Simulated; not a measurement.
The numbers below are computed, except where a source is named.
Question: Pu6+, configuration [Hg] 5f3 6p5. Code: a radial shooting solver on a logarithmic mesh with Libxc functionals. Model: scalar-relativistic Kohn-Sham, LDA (Slater exchange, Perdew-Wang correlation), spin-polarised, spherical densities, finite nucleus; open shells are filled with parallel spins first (spin-orbit coupling, left out, can overturn this in heavy ions); Fermi nuclear charge, rms radius 5.8948 fm. Some entries of the table are withheld. Estimate them.

orbital,occ.,eigenvalue (hartree),r(max) (bohr),<r> (bohr)
1s up,1,-4489.423,0.007824,0.01323
1s down,1,-4489.421,0.007824,0.01323
2s up,1,-848.8261,0.04676,0.05553
2s down,1,-848.8242,0.04676,0.05553
2p up,3,-701.1792,0.04017,0.05201
2p down,3,-701.1769,0.04017,0.05201
3s up,1,-217.9602,0.1325,0.1433
3s down,1,-217.9451,0.1325,0.1433
3p up,3,-177.1692,0.1358,0.1480
3p down,3,-177.1535,0.1358,0.1479
3d up,5,-142.7520,0.1110,0.1347
3d down,5,-142.7391,0.1110,0.1347
4s up,1,-58.31437,0.2946,0.3095
4s down,1,-58.30215,0.2946,0.3096
4p up,3,-44.98771,0.3158,0.3342
4p down,3,-44.97609,0.3159,0.3342
4d up,5,-31.93145,0.3186,0.3463
4d down,5,-31.91875,0.3186,0.3463
4f up,7,-18.23641,0.2751,0.3403
4f down,7,-18.21948,0.2752,0.3402
5s up,1,-15.27812,0.6080,0.6383
5s down,1,-15.22678,0.6075,0.6375
5p up,3,-11.08385,0.6762,0.7184
5p down,3,-11.02026,0.6754,0.7171
5d up,5,-6.75463,0.7603,0.8339
5d down,5,-6.67815,0.7588,0.8319
6s up,1,-4.43024,1.260,1.341
6s down,1,-4.34061,1.261,1.345
6p up,3,-3.29163,1.470,1.577
6p down,2,-3.21399,1.475,1.589
5f up,3,-2.76420,0.9498,1.149
5f down,0,-2.67709,0.9463,1.152
6d up,0,(1),1.848,2.003
6d down,0,(2),1.866,2.032
7s up,0,-1.88561,2.536,2.605
7s down,0,-1.85742,2.560,2.633
7p up,0,-1.50815,(3),3.035
7p down,0,-1.48808,(4),3.068
6f up,0,-1.18777,2.782,(5)
6f down,0,-1.16813,2.832,(6)

Answer: 
(1) 6d up eigenvalue (hartree): -2.13362
(2) 6d down eigenvalue (hartree): -2.08062
(3) 7p up r(max) (bohr): 2.973
(4) 7p down r(max) (bohr): 3.006
(5) 6f up <r> (bohr): 2.978
(6) 6f down <r> (bohr): 3.033

Timing: the calculation behind this took 0.36 s of wall time on one thread (processor not recorded).
